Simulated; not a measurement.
Lr4+, 99 electrons, occupied as [Xe] 4f14 5d10 5f13 6s1 6p6 7p1 (not the ground configuration). Method: Dirac Kohn-Sham, OLYP, spin-unpolarised, spherical densities, finite nucleus; open shells fill j = l - 1/2 first; Fermi nuclear charge, rms radius 5.95 fm (estimated from 0.836 A^(1/3) + 0.57 fm); computed with a radial shooting solver on a logarithmic mesh with Libxc functionals.

Normalised radial functions P(r) = r R(r) (large component), r in bohr:

| r | 5d5/2 | 6d3/2 | 6d5/2 |
|---|---|---|---|
| 0.0004884 | 0.0000 | 0.0000 | 0.0000 |
| 0.000783 | 0.0000 | 0.0000 | 0.0000 |
| 0.001245 | 0.0001 | 0.0001 | 0.0000 |
| 0.001997 | 0.0002 | 0.0002 | 0.0001 |
| 0.003175 | 0.0007 | 0.0006 | 0.0002 |
| 0.005091 | 0.0027 | 0.0018 | 0.0009 |
| 0.008096 | 0.0093 | 0.0051 | 0.0031 |
| 0.01298 | 0.0310 | 0.0148 | 0.0103 |
| 0.02064 | 0.0923 | 0.0395 | 0.0306 |
| 0.0331 | 0.2392 | 0.0937 | 0.0792 |
| 0.05264 | 0.4696 | 0.1700 | 0.1552 |
| 0.08439 | 0.5584 | 0.1807 | 0.1827 |
| 0.1342 | 0.0331 | -0.0232 | 0.0053 |
| 0.2152 | -0.7693 | -0.2661 | -0.2527 |
| 0.3422 | -0.1844 | 0.0162 | -0.0253 |
| 0.5486 | 1.2475 | 0.4043 | 0.3918 |
| 0.8726 | 1.0789 | -0.0983 | -0.0275 |
| 1.399 | 0.2622 | -0.7801 | -0.7298 |
| 2.225 | 0.0169 | -0.6764 | -0.7003 |
| 3.567 | 0.0001 | -0.2063 | -0.2357 |
| 5.673 | 0.0000 | -0.0168 | -0.0217 |
| 9.095 | 0.0000 | -0.0001 | -0.0002 |

5d5/2: eigenvalue -203.21 eV, 2 radial nodes at r = 0.137, 0.362 bohr, <r> = 0.712 bohr, 90 % of the charge inside 1.03 bohr. 6d3/2 (empty): eigenvalue -40.704 eV, 3 radial nodes at r = 0.130, 0.337, 0.825 bohr, <r> = 1.90 bohr, 90 % of the charge inside 2.78 bohr. 6d5/2 (empty): eigenvalue -38.790 eV, 3 radial nodes at r = 0.135, 0.350, 0.858 bohr, <r> = 1.99 bohr, 90 % of the charge inside 2.90 bohr.

The calculation behind this needed 0.29 s on one thread (processor not recorded).
